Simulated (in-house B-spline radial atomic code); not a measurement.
## Ionising Sg⁶⁺ with different functionals

Computed with a radial B-spline atomic code at the basis-set limit: four-component Dirac-Coulomb Hamiltonian, Fermi nucleus of rms radius 5.96664 fm, spin-restricted, spherical fractional occupations for the functionals. The ionisation energy is the difference of two self-consistent energies, [Rn] 5f14 → [Rn] 5f13, without Breit or QED terms; ε is the level of the shell that loses the electron (mean over j). The electron is taken from both j subshells in proportion to 2j + 1, so the result is a j average, not the step between ground levels.

Hybrids are left out here: with spherical fractional occupations of an open shell their exact exchange keeps a self-interaction that integer-occupation calculations don't have.

| method | rung | ΔSCF (eV) | -ε(5f) (eV) |
| --- | --- | --- | --- |
| LDA VWN5 | LDA | 109.27 | 98.46 |
| relativistic LDA | LDA | 109.54 | 98.72 |
| LDA PW92 | LDA | 109.26 | 98.45 |
| LDA exchange-only | LDA | 107.20 | 96.42 |
| PBE | GGA | 109.01 | 98.19 |
| PBEsol | GGA | ? | ? |
| BLYP | GGA | 108.69 | 97.88 |
| RPBE | GGA | 108.96 | 98.13 |
| PW91 | GGA | 109.09 | 98.27 |
| BP86 | GGA | 109.09 | 98.27 |
| AM05 | GGA | 109.07 | 98.25 |
| OLYP | GGA | ? | ? |

**Question.** What does OLYP give?

**Answer.** ΔSCF 109.73 eV, and -ε(5f) = 98.86 eV.

**Question.** What does PBEsol give?

**Answer.** ΔSCF 109.03 eV, and -ε(5f) = 98.21 eV.

**Question.** How do they compare with the NIST value?

**Answer.** NIST lists 109 eV ± 2 (tabulated theory, ground level to ground level). Errors run from -1.80 to +0.73 eV; all lie within about twice that uncertainty, so the table can't rank the methods.

Time and hardware: 12 timed runs behind this needed 2.5 to 2.9 s of wall time each (median 2.6 s), on one thread (processor not recorded).
